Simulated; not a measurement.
Reaction (redistribution): `[CH3][Sn]([F])([F])[Br]` + `Cl[SiH2][NH][GeH3]` → `[F][Sn]([F])([Cl])[Br]` + `C[SiH2][NH][GeH3]`

Gas-phase electronic energies from the program, PBE0-D4/def2-TZVP geometries. CCSD(T)/CBS adds triple-zeta CCSD(T) − MP2 to the extrapolated MP2 energy (def2 sets, frozen cores). Elements past krypton have def2 core potentials. For Br, Ge, Sn outer-core shells are correlated without core-valence functions, which leaves a few kJ/mol of doubt a bond. Scalar relativity is left out up to krypton. Each species was taken in one conformer, which may not be the lowest.

```
                  species  SCS-MP2/def2-QZVPP energy (Eh)
`[CH3][Sn]([F])([F])[Br]`                     -3026.29205
     `Cl[SiH2][NH][GeH3]`                     -2883.00731
 `[F][Sn]([F])([Cl])[Br]`                     -3446.22093
      `C[SiH2][NH][GeH3]`                     -2463.05960
```

**Question.** Work out ΔE.

**Answer.** ΔE = (-3446.22093) + (-2463.05960) − (-3026.29205) − (-2883.00731) = 0.01883 Eh = +49.4 kJ/mol. CCSD(T)/CBS gives +48.5 kJ/mol.

Largest T1 diagnostic among the species: 0.012.

Leaving LDA and LC-ωPBE aside and taking each functional with its dispersion term where it has one, the values, not all of them listed here, spread over 12.8 kJ/mol, from B97M-V to PBE-QIDH. At CCSD(T), def2-SVP lies −12.0 kJ/mol from the extrapolated value and def2-TZVPP +0.1 kJ/mol.

Wall-clock times of runs on species here (5 to 13 atoms): LC-wPBE/def2-TZVPP single point (2 runs), 2.9 to 3.1 s each; CCSD(T)/def2-SVP single point (4 runs), 5.5 to 14 s each; PBE0-D4/def2-TZVP relaxation (4 runs), 25 to 45 s each; CCSD(T)/def2-TZVPP single point (4 runs), 2.8 to 5.5 min each. They ran on 4 threads of Arm Neoverse V1 or Arm Neoverse V2 (where recorded). Some hosts were shared with other jobs. The program was a development build.
